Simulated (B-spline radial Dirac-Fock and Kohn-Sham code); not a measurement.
## EELS cross sections of the Es N4 edge

System: atomic einsteinium, [Rn] 5f11 7s2. Method: the first Born approximation with generalised oscillator strengths from a Dirac-Hartree-Slater potential (longitudinal and transverse terms; continuum final states only, so no white lines or fine structure). Computed with a B-spline atomic structure program. The edge is taken at 1023.6 eV (orbital energy of the model).

The run's input, task.json:

```json
{"items": [{
  "Z": 99,
  "q": 0,
  "cfg": [[1, 0, 2], [2, 0, 2], [2, 1, 6], [3, 0, 2], [3, 1, 6], [3, 2, 10], [4, 0, 2], [4, 1, 6], [4, 2, 10], [4, 3, 14], [5, 0, 2], [5, 1, 6], [5, 2, 10], [5, 3, 11], [6, 0, 2], [6, 1, 6], [7, 0, 2]],
  "A": 252,
  "rrms": 5.8505,
  "do": "eels",
  "beams": [[60, 10], [60, 50], [80, 5], [100, 50], [120, 5], [120, 10], [120, 20], [120, 50], [200, 10], [200, 20], [300, 10], [300, 20], [300, 50], [300, 100]]
}]}
```

Run with: `python xray2_run.py task.json out`

Generalised oscillator strength df/dE of the whole subshell in 10⁻³ per eV, against momentum transfer:

```
q (1/a₀)  1 eV above  6 eV above  40 eV above  150 eV above
  0.0400       0.441       0.703         1.73          1.77
  0.0527       0.441       0.703         1.73          1.77
  0.0695       0.442       0.703         1.73          1.77
  0.0916       0.442       0.704         1.73          1.77
   0.121       0.442       0.704         1.73          1.77
   0.159       0.443       0.704         1.73          1.77
   0.210       0.444       0.704         1.73          1.77
   0.277       0.446       0.705         1.72          1.78
   0.365       0.451       0.706         1.72          1.78
   0.481       0.458       0.708         1.71          1.79
   0.634       0.470       0.712         1.70          1.81
   0.836       0.491       0.718         1.67          1.84
    1.10       0.526       0.728         1.63          1.89
    1.45       0.584       0.745         1.55          1.96
    1.91       0.676       0.774         1.44          2.07
    2.52       0.806       0.815         1.29          2.19
    3.33       0.961       0.863         1.10          2.29
    4.39        1.06       0.878        0.916          2.22
    5.78       0.955       0.772        0.759          1.86
    7.62       0.583       0.493        0.562          1.22
    10.0       0.217       0.203        0.292         0.570
    13.2      0.0877      0.0827        0.109         0.202
    17.5      0.0428      0.0393       0.0476        0.0733
    23.0     0.00980     0.00937       0.0152        0.0202
    30.3    0.000904     0.00103      0.00209       0.00258
    40.0    0.000263    0.000238     0.000297      0.000334
```

As q goes to zero the values tend to the optical oscillator strength. At 150 eV above the edge the largest value on this grid is at q = 3.33 per a₀; a free electron at rest would take up the loss of 1174 eV at q = 9.29 per a₀, where the Bethe ridge forms once the loss is well above the edge energy.
